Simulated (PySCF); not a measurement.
Si(F)(Br)(NH2)2 (BrFH4N2Si), SMILES [Si](N)(F)(N)Br. Atoms are numbered in the order given.

```xyz
9

N     -1.6691    -1.2192     0.7543
Si    -0.1299    -0.5025     0.6432
N      1.0678    -1.6991     0.5279
F     -0.0356     0.4747     1.9378
Br     0.2203     0.8511    -1.0825
H     -1.9663    -1.9052     0.0696
H     -2.4496    -0.6967     1.1368
H      1.0896    -2.4826     1.1714
H      1.9631    -1.5155     0.0911
```

The structure is a stationary point at ωB97X-D3(BJ)/def2-SVP. The structure was generated by enumeration, and PubChem lists no compound with its InChIKey, so it may never have been made. The values are those of a single conformer.

Method: PBE/def2-TZVP in PySCF.

ESP charges are fitted to the potential on shells at 1.4 to 2.0 van der Waals radii. Atomic charges (e):

```csv
atom,IAO,ESP fit,meta-Löwdin,Löwdin
N1,-0.85,-0.82,-0.73,-0.21
Si2,1.38,0.59,1.23,-0.43
N3,-0.85,-0.88,-0.73,-0.21
F4,-0.52,-0.22,-0.49,0.02
Br5,-0.29,-0.17,-0.29,0.18
H6,0.28,0.36,0.25,0.17
H7,0.28,0.36,0.25,0.17
H8,0.28,0.41,0.25,0.16
H9,0.29,0.37,0.25,0.16
```

Computed Mayer and Wiberg (Löwdin basis) orders of the bonds:
```tsv
bond	Mayer	Wiberg
N1–Si2	1.23	1.56
Si2–N3	1.24	1.58
Si2–F4	1.15	1.69
Si2–Br5	1.10	1.71
N1–H6	0.91	0.95
N1–H7	0.91	0.94
N3–H8	0.91	0.94
N3–H9	0.91	0.94
```
